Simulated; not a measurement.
Reactions of CH7NSi, SMILES `NC[SiH3]`.

Program: an electronic-structure code. Geometries: PBE0-D4/def2-TZVP. ΔE: electronic, gas phase. CCSD(T)/CBS is the MP2 limit (def2-TZVPP, def2-QZVPP) plus CCSD(T) − MP2 in def2-TZVPP, frozen cores. This one scheme is used for every species. Functionals use def2-TZVPP. For Br, Ge outer-core shells are correlated without core-valence functions, which leaves a few kJ/mol of doubt a bond. Scalar relativity is left out up to krypton. Each species was taken in one conformer, which may not be the lowest. Close contacts that the SMILES don't draw, and that count in the energies: Br···B 2.29 Å in `[SiH3]BCBr`.

| reaction | CCSD(T)/CBS(def2) (kJ/mol) |
| --- | --- |
| `NC[SiH3]` + `NC([SiH3])S` → `NC([SiH3])S[SiH3]` + CH₃NH₂ | -73 |
| `NC[SiH3]` + `B[N]([GeH3])C=C` → `BN([SiH3])C=C` + `N[CH2][GeH3]` | -24 |
| `NC[SiH3]` + `C=NBF` → `C=NB[SiH3]` + `NCF` | ? |
| `NC[SiH3]` + `C=CN[SiH2]Cl` → `C=CN([SiH3])[SiH2]Cl` + CH₃NH₂ | -53 |
| `NC[SiH3]` + `CNBCBr` → `[SiH3]BCBr` + `CNCN` | ? |
| `NC[SiH3]` + `B[SiH2]O` → `B[SiH2]OC[SiH3]` + NH₃ | 13 |
| `NC[SiH3]` + `CC(C)C(C)C` → `CC(C)[SiH3]` + `CC(C)CN` | -9 |
| `NC[SiH3]` + `CNC=N` → `CN[SiH2]CN` + `C=N` | ? |
| `NC[SiH3]` + `BCS` → `BCSC[SiH3]` + NH₃ | -54 |
| `NC[SiH3]` + `[AlH2][SH]` → `NC[S][AlH2]` + SiH₄ | 38 |

(1) Fill in the missing values. (Estimate.)

Largest T1 diagnostic: 0.017, for `C=NB[SiH3]`.

## Answers

(1) The calculation gave: `NC[SiH3]` + `C=NBF` → `C=NB[SiH3]` + `NCF`: +147.0 kJ/mol; `NC[SiH3]` + `CNBCBr` → `[SiH3]BCBr` + `CNCN`: +178.3 kJ/mol; `NC[SiH3]` + `CNC=N` → `CN[SiH2]CN` + `C=N`: -39.1 kJ/mol.

Wall times of runs on species here (4 to 20 atoms): PBE0-D4/def2-TZVPP single point (29 runs), 0.45 to 9 s each on 2 to 4 threads, plus one NVIDIA H100 GPU for 5 of the runs; PBE0-D4/def2-TZVP vibrational analysis (20 runs), 7.5 s to 4.1 min each on 2 to 4 threads, plus one NVIDIA H100 GPU for one of the runs. They ran on various AMD EPYC, Arm Neoverse and Intel Xeon processors (where recorded). Some hosts and some GPUs were shared, so the times are rough. The program was a development build.
